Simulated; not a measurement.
Species: GeH3Te, charge 0, doublet. GeH3Te (SMILES [GeH2][TeH], doublet).
B3LYP-D3(BJ)/def2-TZVP minimum from the program:
```xyz
5

Te    -0.0328     0.7698     0.6641
H     -0.1967     1.8674    -0.5739
Ge     0.0983    -1.1998    -0.9937
H     -0.1965    -2.4545    -0.1241
H     -1.0459    -1.0478    -2.0372
```
Charge 0, spin multiplicity 2.

Total energies in def2-TZVPP, 13 correlated electrons, 23 frozen orbitals. Open shells are spin-unrestricted; no spin-orbit coupling. Correlated methods leave the cores frozen (noble-gas shells, and filled d and f shells in the p block). Past Kr the def2 sets carry scalar-relativistic core potentials. Spin-orbit terms, left out, reach several kcal/mol for Br and I, and more for heavier atoms.

```json
[
 {"method": "HF", "program": "unnamed code", "energy (Eh)": "-2344.10332", "minus CCSDT(Q) (mEh)": "288.54"},
 {"method": "MP2", "program": "unnamed code", "energy (Eh)": "-2344.34156", "minus CCSDT(Q) (mEh)": "50.30"},
 {"method": "CCSD", "program": "unnamed code", "energy (Eh)": "-2344.37882", "minus CCSDT(Q) (mEh)": "13.04"},
 {"method": "CCSD(T)", "program": "unnamed code", "energy (Eh)": "-2344.38989", "minus CCSDT(Q) (mEh)": "1.97"},
 {"method": "CCSDT(Q)", "program": "unnamed code", "energy (Eh)": "-2344.39186", "minus CCSDT(Q) (mEh)": "0.00"}
]
```

Rough core times of the program's runs on a shared machine: CCSD(T) 40 s, CCSDT(Q) 3 h.
